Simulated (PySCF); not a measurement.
PBE0-D3(BJ)/def2-SVP geometry optimisation, gas phase with PySCF 2.14 and geomeTRIC: V(CH3)4, charge 0, multiplicity 2. Start (model start, shaken):

```
17

V     0.0000    0.0045   -0.0041
C     1.0952    1.1017    1.0936
H     0.9046    0.9238    2.1623
H     2.1604    0.9111    0.9091
H     0.9053    2.1557    0.9033
C    -1.0981   -1.1287    1.1017
H    -0.9323   -0.9231    2.1421
H    -2.1732   -0.9227    0.9078
H    -0.9014   -2.1725    0.8660
C    -1.1166    1.1078   -1.1068
H    -0.9267    0.8966   -2.1844
H    -2.1818    0.9196   -0.9159
H    -0.9042    2.1830   -0.9125
C     1.1068   -1.1069   -1.1076
H     0.8854   -0.9026   -2.1493
H     2.1465   -0.8908   -0.9019
H     0.8941   -2.1397   -0.8923
```

```tsv
step	E − E(start) / kcal mol⁻¹	largest force / Eh bohr⁻¹
0	0.00	0.02933
1	-9.42	0.00325
2	-9.63	0.00177
3	-9.70	0.00023
4	-9.70	0.00026
```

The optimisation met its thresholds. End point:

```
17

V    -0.0086    0.0030   -0.0049
C     1.1693    1.1297    1.1800
H     0.9525    0.9067    2.2386
H     2.2299    0.8959    0.9858
H     0.9873    2.1998    0.9853
C    -1.1853   -1.1338    1.1709
H    -0.9856   -0.9129    2.2331
H    -2.2445   -0.9061    0.9611
H    -0.9950   -2.2029    0.9777
C    -1.1896    1.1317   -1.1852
H    -0.9913    0.8964   -2.2448
H    -2.2504    0.9149   -0.9735
H    -0.9906    2.2013   -1.0037
C     1.1746   -1.1227   -1.1852
H     0.9654   -0.8997   -2.2454
H     2.2347   -0.8911   -0.9854
H     0.9913   -2.1933   -0.9932
```

Metal–donor distances, start → end: C2 1.900 → 2.015 Å, C6 1.927 → 2.015 Å, C10 1.918 → 2.015 Å, C14 1.918 → 2.015 Å.

No frequencies were computed, so the end point may be a saddle point.

The job took 100 s on one thread of Arm Neoverse V1 (shared host), with 147 basis functions and a peak of 0.64 GiB, launched as `OMP_NUM_THREADS=1 python lf_run.py task.json out`.
